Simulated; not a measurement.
Z-matrix (Å, degrees):
```
C
O 1 1.410
H 1 1.097 2 113.8
H 1 1.095 2 108.7 3 120.1
H 1 1.096 2 110.2 3 -121.3
In 2 1.958 1 122.3 3 15.0
Br 6 2.445 2 118.8 1 -3.8
Cl 6 2.294 2 119.1 1 177.2
```

Total charge 0; spin multiplicity 1. In takes the def2 core potential.

(1) List the PBE/def2-TZVPP orbital energies in eV. (An estimate is asked.)

## Answers

(1) The program gave: Occupied: -13089.17, -2739.09, -1682.29, -1516.67, -1516.60, -1516.59, -510.58, -270.22, -249.63, -229.07, -190.34, -190.17, -190.15, -171.24, -171.03, -171.01, -123.15, -80.88, -80.69, -80.60, -67.90, -67.85, -67.83, -67.68, -67.68, -25.05, -21.00, -20.47, -20.00, -19.94, -19.93, -19.19, -18.75, -16.45, -12.03, -10.93, -10.80, -10.16, -8.90, -8.15, -7.95, -7.61, -7.47, -7.12, -6.68. Lowest empty: -3.42, -2.10, 0.03, 0.13, 1.22, 1.33, 1.46, 2.00.
